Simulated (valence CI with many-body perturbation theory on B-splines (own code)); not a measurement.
# No52+: E2, M1 decay

Computed by relativistic CI+MBPT: four valence electrons over a frozen Dirac-Fock core [Kr] 4d10, radial functions for each j: 7 s, 7 p, 7 d, 7 f, 4 g, 2 h, with the one-electron correlation potential Σ1, the two-electron term Σ2, the three-electron term Σ3, Breit, model QED; selected CI, second order for the rest, scaled by the run's own slope (own B-spline code, finite nucleus).

The last digits are not significant, and no measured levels were compared; by estimate large intervals hold to a few tenths of a per cent, small ones and those within an open d or f shell to about a per cent. The list stops below the first excitations out of the core.

Lines 1 to 50 of 120 in falling wavelength, among levels below 2346600 cm⁻¹, chosen from the decays that carry over 1 % of a level's rate. Wavelengths and rates use the calculated energies. Electric multipoles are in the length gauge, E1 and E2 with the static RPA response of the core. Weak lines are less certain than strong ones. Lines between different terms over intervals too small for the method are left out, as are lines whose strength nearly cancels.

Levels are named by their leading jj configuration (3d3/2^4 stands for four electrons in 3d with j = 3/2), which in mixed levels can hold well under half, so a name can repeat and another be missing. Letters in brackets count levels of one name in rising energy.

```tsv
λ vac (Å)	Upper	Lower	Type	A (s⁻¹)	Branch %
18650	(4f5/2^3 4f7/2) J=8	(4f5/2^3 4f7/2) J=7	M1	1.21e+00	100.0
12260	(4f5/2^3 4f7/2) J=7	(4f5/2^3 4f7/2) J=6 [a]	M1	7.70e+00	100.0
3610	(4f5/2^3 4f7/2) J=5 [c]	(4f5/2^3 4f7/2) J=4 [c]	M1	1.97e+02	1.1
3270	(4f5/2^3 4f7/2) J=3 [c]	(4f5/2^3 4f7/2) J=4 [c]	M1	3.49e+02	2.7
2156	(4f5/2^3 4f7/2) J=6 [a]	(4f5/2^3 4f7/2) J=5 [a]	M1	2.01e+03	99.7
1996	(4f5/2^2 4f7/2^2) J=8 [b]	(4f5/2^2 4f7/2^2) J=7 [a]	M1	1.02e+03	1.6
1930	(4f5/2^3 4f7/2) J=2 [c]	(4f5/2^3 4f7/2) J=1 [b]	M1	2.23e+03	8.6
1928	(4f5/2^4) J=2	(4f5/2^4) J=4	E2	3.82e-02	100.0
1882	(4f5/2^3 4f7/2) J=5 [b]	(4f5/2^3 4f7/2) J=6 [a]	M1	3.72e+02	2.1
1581	(4f5/2^3 4f7/2) J=4 [b]	(4f5/2^3 4f7/2) J=3 [b]	M1	2.11e+03	17.2
1444	(4f5/2^3 4f7/2) J=5 [b]	(4f5/2^3 4f7/2) J=4 [a]	M1	1.96e+03	10.8
1379	(4f5/2^3 4f7/2) J=5 [c]	(4f5/2^3 4f7/2) J=4 [b]	M1	2.42e+03	13.0
1358	(4f5/2^3 4f7/2) J=4 [b]	(4f5/2^3 4f7/2) J=3 [a]	M1	3.52e+02	2.9
1326	(4f5/2^3 4f7/2) J=3 [c]	(4f5/2^3 4f7/2) J=4 [b]	M1	4.20e+02	3.2
1318	(4f5/2^3 4f7/2) J=4 [c]	(4f5/2^3 4f7/2) J=5 [b]	M1	1.41e+03	5.4
1239	(4f5/2^3 4f7/2) J=6 [b]	(4f5/2^3 4f7/2) J=5 [b]	M1	7.49e+02	12.4
1124	(4f5/2^2 4f7/2^2) J=6 [b]	(4f5/2^2 4f7/2^2) J=6 [a]	M1	2.00e+03	1.8
1005	(4f5/2^3 4f7/2) J=5 [b]	(4f5/2^3 4f7/2) J=5 [a]	M1	1.58e+03	8.7
997.4	(4f5/2^3 4f7/2) J=4 [b]	(4f5/2^3 4f7/2) J=4 [a]	M1	3.81e+02	3.1
965.6	(4f5/2^3 4f7/2) J=5 [c]	(4f5/2^3 4f7/2) J=5 [b]	M1	1.01e+03	5.4
925.3	(4f5/2^3 4f7/2) J=4 [c]	(4f5/2^3 4f7/2) J=3 [b]	M1	1.44e+04	54.9
893.5	(4f5/2^4) J=0	(4f5/2^4) J=2	E2	7.96e+00	100.0
889.5	(4f5/2^2 4f7/2^2) J=5 [b]	(4f5/2^3 4f7/2) J=6 [b]	M1	1.80e+03	1.3
795.6	(4f5/2^3 4f7/2) J=6 [b]	(4f5/2^3 4f7/2) J=7	M1	1.47e+03	24.3
791.2	(4f5/2^3 4f7/2) J=2 [c]	(4f5/2^3 4f7/2) J=2 [b]	M1	4.58e+03	17.7
790.7	(4f5/2^3 4f7/2) J=3 [c]	(4f5/2^3 4f7/2) J=2 [b]	M1	1.38e+03	10.6
780.1	(4f5/2^2 4f7/2^2) J=4 [c]	(4f5/2^3 4f7/2) J=4 [c]	M1	1.09e+04	4.0
770.9	(4f5/2^2 4f7/2^2) J=3 [b]	(4f5/2^3 4f7/2) J=4 [c]	M1	3.77e+03	3.1
766.1	(4f5/2^3 4f7/2) J=4 [b]	(4f5/2^3 4f7/2) J=5 [a]	M1	6.37e+02	5.2
747.1	(4f5/2^3 4f7/2) J=6 [b]	(4f5/2^3 4f7/2) J=6 [a]	M1	1.47e+02	2.4
731.7	(4f5/2^2 4f7/2^2) J=0 [a]	(4f5/2^3 4f7/2) J=1 [b]	M1	9.04e+03	12.7
721.6	(4f5/2^3 4f7/2) J=2 [c]	(4f5/2^3 4f7/2) J=3 [b]	M1	3.79e+02	1.5
721.2	(4f5/2^3 4f7/2) J=3 [c]	(4f5/2^3 4f7/2) J=3 [b]	M1	3.83e+03	29.6
689.2	(4f5/2^3 4f7/2) J=4 [c]	(4f5/2^3 4f7/2) J=4 [a]	M1	4.64e+03	17.7
687.8	(4f5/2^3 4f7/2) J=2 [c]	(4f5/2^3 4f7/2) J=2 [a]	M1	2.41e+03	9.3
687.4	(4f5/2^3 4f7/2) J=3 [c]	(4f5/2^3 4f7/2) J=2 [a]	M1	4.88e+03	37.7
671.3	(4f5/2^3 4f7/2) J=2 [c]	(4f5/2^3 4f7/2) J=3 [a]	M1	1.80e+03	7.0
671.0	(4f5/2^3 4f7/2) J=3 [c]	(4f5/2^3 4f7/2) J=3 [a]	M1	3.70e+02	2.9
653.6	(4f5/2^2 4f7/2^2) J=5 [a]	(4f5/2^3 4f7/2) J=5 [b]	M1	3.31e+04	12.0
650.4	(4f5/2^2 4f7/2^2) J=4 [b]	(4f5/2^3 4f7/2) J=4 [b]	M1	1.19e+04	6.8
638.2	(4f5/2^3 4f7/2) J=5 [c]	(4f5/2^3 4f7/2) J=6 [a]	M1	1.04e+03	5.6
629.2	(4f5/2^2 4f7/2^2) J=6 [a]	(4f5/2^3 4f7/2) J=6 [a]	M1	3.17e+04	8.8
602.5	(4f5/2^3 4f7/2) J=1 [b]	(4f5/2^4) J=0	M1	1.17e+05	91.4
601.0	(4f5/2^3 4f7/2) J=1 [a]	(4f5/2^4) J=2	M1	9.03e+04	100.0
578.7	(4f5/2^3 4f7/2) J=5 [c]	(4f5/2^3 4f7/2) J=4 [a]	M1	3.42e+03	18.3
577.9	(4f5/2^2 4f7/2^2) J=4 [c]	(4f5/2^3 4f7/2) J=4 [b]	M1	8.36e+03	3.1
572.9	(4f5/2^2 4f7/2^2) J=3 [b]	(4f5/2^3 4f7/2) J=4 [b]	M1	2.95e+04	24.1
570.2	(4f5/2^3 4f7/2) J=4 [c]	(4f5/2^3 4f7/2) J=5 [a]	M1	3.57e+02	1.4
569.2	(4f5/2^3 4f7/2) J=3 [c]	(4f5/2^3 4f7/2) J=4 [a]	M1	4.86e+02	3.8
569.1	(4f5/2^3 4f7/2) J=5 [a]	(4f5/2^4) J=4	M1	1.94e+05	100.0
```

Timing: the run behind this took 2.2 min on one thread of Intel Xeon at 2.3 GHz. The host was shared with other jobs.
